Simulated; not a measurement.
The numbers below are computed, except where a source is named.
All-electron atom: the curium ion Cm24+ in [Xe] 4f14 5d4.

Level of theory: Dirac Kohn-Sham, BLYP, spin-unpolarised, spherical densities, finite nucleus; open shells fill j = l - 1/2 first; Fermi nuclear charge, rms radius 5.8153 fm (a radial shooting solver on a logarithmic mesh with Libxc functionals).

Energy parts (hartree):
part                       energy
total                 -31127.0514
kinetic                39049.2308
electron-nucleus      -79597.2178
Hartree                 9917.1391
exchange-correlation    -496.2035

Orbitals (lengths in bohr, moments of r in powers of bohr):
orbital	occ.	eigenvalue (hartree)	<r>	small-component weight
1s1/2	2	-4739.379	0.01281	1.41e-01
2s1/2	2	-917.5245	0.05290	3.35e-02
2p1/2	2	-887.9716	0.04254	3.37e-02
2p3/2	4	-713.7576	0.05333	2.79e-02
3s1/2	2	-250.8029	0.1379	1.16e-02
3p1/2	2	-237.0880	0.1291	1.16e-02
3p3/2	4	-196.4443	0.1484	9.86e-03
3d3/2	4	-174.6441	0.1276	9.76e-03
3d5/2	6	-166.5948	0.1333	9.34e-03
4s1/2	2	-80.94638	0.2977	4.30e-03
4p1/2	2	-74.62850	0.2950	4.21e-03
4p3/2	4	-63.70275	0.3319	3.56e-03
4d3/2	4	-53.63412	0.3261	3.35e-03
4d5/2	6	-51.64044	0.3368	3.20e-03
4f5/2	6	-38.40481	0.3200	2.87e-03
4f7/2	8	-37.85868	0.3250	2.81e-03
5s1/2	2	-33.44141	0.5911	1.57e-03
5p1/2	2	-30.79296	0.6053	1.50e-03
5p3/2	4	-27.68600	0.6670	1.30e-03
5d3/2	4	-23.60234	0.7030	1.16e-03
5d5/2	0	-23.06237	0.7199	1.12e-03

The highest occupied level is 5d3/2 at -642.25 eV. The electron density at the nucleus is 8.673e+06 e/bohr^3. The density falls to 0.001 e/bohr^3 at r = 1.61 bohr. For comparison, the ionisation energy in NIST's Atomic Spectra Database is 657 eV (theoretical). In exact Kohn-Sham theory the highest level is minus the ionisation energy, but local and semilocal functionals leave it too shallow, through self-interaction and a potential that decays too fast; potentials with the right tail come closer.

Beside tabulated values, note that spin-unpolarised runs miss the spin-polarisation part of the exchange energy of open shells.

Time and hardware: the run behind this took 0.2 s on one thread (processor not recorded).
